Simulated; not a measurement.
Values are calculated unless marked as measured or tabulated.
Fm58+, 42 electrons, occupied as [Kr] 4d6 (the NIST ground configuration).

Code: a radial shooting solver on a logarithmic mesh with Libxc functionals. Model: scalar-relativistic Kohn-Sham, PBE, spin-polarised, spherical densities, finite nucleus; open shells are filled with parallel spins first (spin-orbit coupling, left out, can overturn this in heavy ions); Fermi nuclear charge, rms radius 5.89 fm (estimated from 0.836 A^(1/3) + 0.57 fm).

Energy parts (hartree):
part                       energy
total                 -32079.5242
kinetic                39748.6531
electron-nucleus      -77442.2776
Hartree                 6030.1598
exchange-correlation    -416.0595

Orbitals (lengths in bohr, moments of r in powers of bohr):
\begin{tabular}{lrrrr}
orbital & occ. & eigenvalue (hartree) & <r^2> & <r> \\ \hline
1s up & 1 & -5357.444 & 0.0002050 & 0.01200 \\
1s down & 1 & -5357.440 & 0.0002050 & 0.01200 \\
2s up & 1 & -1130.768 & 0.003024 & 0.05030 \\
2s down & 1 & -1130.527 & 0.003024 & 0.05030 \\
2p up & 3 & -932.2464 & 0.002841 & 0.04809 \\
2p down & 3 & -932.0319 & 0.002840 & 0.04808 \\
3s up & 1 & -377.5027 & 0.01907 & 0.1290 \\
3s down & 1 & -377.3799 & 0.01906 & 0.1290 \\
3p up & 3 & -322.9704 & 0.02102 & 0.1346 \\
3p down & 3 & -322.8345 & 0.02100 & 0.1346 \\
3d up & 5 & -282.6879 & 0.01749 & 0.1226 \\
3d down & 5 & -282.4794 & 0.01748 & 0.1226 \\
4s up & 1 & -173.1279 & 0.07660 & 0.2608 \\
4s down & 1 & -172.5514 & 0.07663 & 0.2608 \\
4p up & 3 & -153.4454 & 0.08709 & 0.2772 \\
4p down & 3 & -152.8811 & 0.08721 & 0.2774 \\
4d up & 5 & -137.4643 & 0.08723 & 0.2761 \\
4d down & 1 & -136.8964 & 0.08738 & 0.2763 \\
\end{tabular}

The highest occupied level is 4d down at -3725.1 eV. For comparison, the ionisation energy in NIST's Atomic Spectra Database is 3730 eV (theoretical). In exact Kohn-Sham theory the highest level is minus the ionisation energy, but local and semilocal functionals leave it too shallow, through self-interaction and a potential that decays too fast; potentials with the right tail come closer. The electron density at the nucleus is 1.367e+07 e/bohr^3 (large components only). Summed over all electrons, <r^2> = 1.562 bohr^2, which gives a Langevin (diamagnetic) susceptibility term of -1.24 x 10^-6 cm^3/mol. The density falls to 0.001 e/bohr^3 at r = 0.78 bohr. Spin moment in Bohr magnetons: 4. The spin density at the nucleus is -239.0 e/bohr^3 (1s -24.4, 2s -253.5, 3s 35.7, 4s 3.2).

Run time: the run behind this took 0.2 s of wall time on one thread (processor not recorded).
